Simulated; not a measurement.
A set of 12 reactions (ligand exchange), with CCSD(T)/CBS values in kJ/mol:

```tsv
reaction	ΔE
`CC(C)[NH][Ge]([Cl])([Cl])[Cl]` + NH₃ → `[NH2][Ge]([Cl])([Cl])[Cl]` + `CC(C)N`	10.7
`[CH3][AlH2]` + `N=C[SiH3]` → `[AlH2]/[N]=C\[SiH3]` + CH₄	-90.1
`C[O][SnH3]` + HI → `[SnH3][I]` + CH₃OH	-101.5
`O[SiH2]CBS` + `[SiH3][SeH]` → `O[SiH2][Se][SiH3]` + `CBS`	-63.0
`CO[SiH](Br)O[SiH3]` + `N[SiH](N)O` → `N[SiH](N)O[SiH3]` + `CO[SiH](O)Br`	-0.5
`CC(C)[NH][Ge]([Cl])([Cl])[Cl]` + HCl → `[Cl][Ge]([Cl])([Cl])[Cl]` + `CC(C)N`	-30.7
`[OH][Ga]([SH])[Cl]` + `O[SiH3]` → `[OH][Ga]([Cl])[O][SiH3]` + H₂S	22.0
`[SiH3]NBS` + `CS[Si]O` → `CS[Si]O[SiH3]` + `NBS`	-48.2
`N=[C](O)[GeH2][NH2]` + `[NH2][GeH2][NH2]` → `[NH2][GeH2][NH][GeH2][NH2]` + `N=CO`	-44.1
`C[SiH2][SiH2]O` + `[SiH3][SeH]` → `O[SiH2][Se][SiH3]` + `C[SiH3]`	-88.4
`C#C[SiH](F)F` + `O[SiH](O)O` → `O[SiH](O)O[SiH](F)F` + `C#C`	-100.5
`[CH3][Al]([F])[CH2][SiH3]` + CH₃OH → `C[O][Al]([CH3])[F]` + `C[SiH3]`	-125.1
```

Program: an electronic-structure code. Geometries: PBE0-D4/def2-TZVP. ΔE: electronic, gas phase. CCSD(T)/CBS is the MP2 limit (def2-TZVPP, def2-QZVPP) plus CCSD(T) − MP2 in def2-TZVPP, frozen cores. This one scheme is used for every species. Functionals use def2-TZVPP. B3LYP here is the variant with VWN-RPA as its local correlation; programs differ in this. Elements past krypton have def2 core potentials. For Br, Ga, Ge, I, Se, Sn outer-core shells are correlated without core-valence functions, which leaves a few kJ/mol of doubt a bond. Scalar relativity is left out up to krypton. One conformer a species, not always the lowest.

(1) Give the mean, mean absolute and largest difference (level minus CCSD(T)/CBS, kJ/mol) for: r2SCAN-D4, PBE0-D4, B3LYP-D4, ωB97M-V, PBE0, B3LYP, HF/def2-TZVPP, MP2/def2-TZVPP, SCS-MP2/def2-TZVPP, CCSD(T)/def2-TZVPP, MP2/def2-QZVPP, HF/CBS(def2), MP2/CBS(def2), CCSD/CBS(def2). (An estimate is asked.)

The largest T1 diagnostic in the set is 0.015, for `[AlH2]/[N]=C\[SiH3]` (customary mark 0.02).

CCSD(T)/CBS is a level of theory with its own doubt, and the functionals carry their triple-zeta basis error, so these figures describe this set and don't rank the functionals.

## Answers

(1) The program gave:
```json
{"level": "r2SCAN-D4", "mean": "-0.9", "mean absolute": "4.1", "largest": "-9.3"}
{"level": "PBE0-D4", "mean": "1.2", "mean absolute": "4.8", "largest": "9.2"}
{"level": "B3LYP-D4", "mean": "-1.6", "mean absolute": "3.9", "largest": "-10.9"}
{"level": "ωB97M-V", "mean": "-0.4", "mean absolute": "2.0", "largest": "-7.1"}
{"level": "PBE0", "mean": "0.9", "mean absolute": "6.9", "largest": "-16.1"}
{"level": "B3LYP", "mean": "-1.8", "mean absolute": "7.0", "largest": "-17.5"}
{"level": "HF/def2-TZVPP", "mean": "-8.4", "mean absolute": "8.6", "largest": "-18.2"}
{"level": "MP2/def2-TZVPP", "mean": "-1.1", "mean absolute": "2.7", "largest": "-8.1"}
{"level": "SCS-MP2/def2-TZVPP", "mean": "-1.7", "mean absolute": "3.6", "largest": "-7.8"}
{"level": "CCSD(T)/def2-TZVPP", "mean": "0.8", "mean absolute": "2.7", "largest": "10.0"}
{"level": "MP2/def2-QZVPP", "mean": "-1.7", "mean absolute": "2.5", "largest": "-10.2"}
{"level": "HF/CBS(def2)", "mean": "-8.9", "mean absolute": "9.1", "largest": "-18.3"}
{"level": "MP2/CBS(def2)", "mean": "-1.9", "mean absolute": "3.3", "largest": "-11.8"}
{"level": "CCSD/CBS(def2)", "mean": "-1.1", "mean absolute": "1.5", "largest": "-2.8"}
```

Wall-clock times of runs on species here (2 to 16 atoms): PBE0-D4/def2-TZVPP single point (42 runs), 0.2 to 7.5 s each on 2 to 5 threads, plus one NVIDIA H100 GPU for 5 of the runs; B3LYP-D4/def2-TZVPP single point (42 runs), 0.25 to 13 s each on 2 to 5 threads, plus one NVIDIA H100 GPU for 5 of the runs; wB97M-V/def2-TZVPP single point (42 runs), 0.7 to 24 s each on 2 to 5 threads, plus one NVIDIA H100 GPU for 5 of the runs; CCSD(T)/def2-QZVPP single point (12 runs), 0.95 s to 9.2 min each on 2 threads, plus one NVIDIA H100 GPU for 3 of the runs; CCSD(T)/def2-TZVPP single point (42 runs), 0.25 s to 6.4 min each on 2 to 5 threads, plus one NVIDIA H100 GPU for 9 of the runs; PBE0-D4/def2-TZVP vibrational analysis (31 runs), 1.5 s to 6.7 min each on 2 to 5 threads, plus one NVIDIA H100 GPU for 2 of the runs. They ran on various AMD EPYC, Arm Neoverse and Intel Xeon processors (where recorded). Some hosts and some GPUs were shared, so the times are rough. The program was a development build.
